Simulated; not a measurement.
Np31+, configuration [Kr] 4d9.75 4f14 5s2 5d0.25 (fractional occupations, a model configuration).

All-electron calculation, Dirac Kohn-Sham, PBE, spin-unpolarised, spherical densities, point nucleus; open shells are shared between the two j in proportion to 2j + 1. Program: a radial shooting solver on a logarithmic mesh with Libxc functionals.

Energy parts (eV):
total: -773882.22
kinetic: 957907.91
electron-nucleus: -1948233.70
Hartree: 228768.44
exchange-correlation: -12324.86

Orbitals (lengths in bohr, moments of r in powers of bohr; r(max) is where P^2 peaks; r(90%) holds 90 % of the orbital's charge):
| orbital | occ. | eigenvalue (eV) | r(90%) | r(max) |
|---|---|---|---|---|
| 1s1/2 | 2 | -119875.0 | 0.0249 | 0.007950 |
| 2s1/2 | 2 | -23223.81 | 0.0879 | 0.04770 |
| 2p1/2 | 2 | -22431.36 | 0.0761 | 0.03395 |
| 2p3/2 | 4 | -18385.30 | 0.0899 | 0.04302 |
| 3s1/2 | 2 | -6543.799 | 0.213 | 0.1346 |
| 3p1/2 | 2 | -6185.435 | 0.205 | 0.1245 |
| 3p3/2 | 4 | -5247.131 | 0.231 | 0.1425 |
| 3d3/2 | 4 | -4686.266 | 0.206 | 0.1094 |
| 3d5/2 | 6 | -4496.633 | 0.213 | 0.1142 |
| 4s1/2 | 2 | -2311.575 | 0.446 | 0.2984 |
| 4p1/2 | 2 | -2149.252 | 0.448 | 0.2941 |
| 4p3/2 | 4 | -1897.466 | 0.496 | 0.3280 |
| 4d3/2 | 3.9 | -1640.571 | 0.499 | 0.3148 |
| 4d5/2 | 5.85 | -1593.554 | 0.513 | 0.3244 |
| 4f5/2 | 6 | -1256.523 | 0.506 | 0.2729 |
| 4f7/2 | 8 | -1243.698 | 0.513 | 0.2770 |
| 5s1/2 | 2 | -1103.125 | 0.835 | 0.5917 |
| 5p1/2 | 0 | -1033.499 | 0.856 | 0.6019 |
| 5p3/2 | 0 | -953.1003 | 0.924 | 0.6572 |
| 5d3/2 | 0.1 | -844.2591 | 0.969 | 0.6790 |
| 5d5/2 | 0.15 | -829.1501 | 0.988 | 0.6941 |
| 5f5/2 | 0 | -696.1520 | 1.06 | 0.7237 |
| 5f7/2 | 0 | -692.1174 | 1.06 | 0.7299 |
| 6s1/2 | 0 | -655.8358 | 1.35 | 1.022 |
| 6d3/2 | 0 | -529.3590 | 1.56 | 1.178 |
| 6d5/2 | 0 | -521.9551 | 1.58 | 1.197 |

The highest occupied level is 5d5/2 at -829.15 eV. The configuration is held as typed, so some empty levels lie below it. Summed over all electrons, <r^2> = 5.483 bohr^2, which gives a Langevin (diamagnetic) susceptibility term of -4.34 x 10^-6 cm^3/mol. The density falls to 0.001 e/bohr^3 at r = 1.34 bohr.

The calculation behind this took 0.17 s of wall time on one thread (processor not recorded).
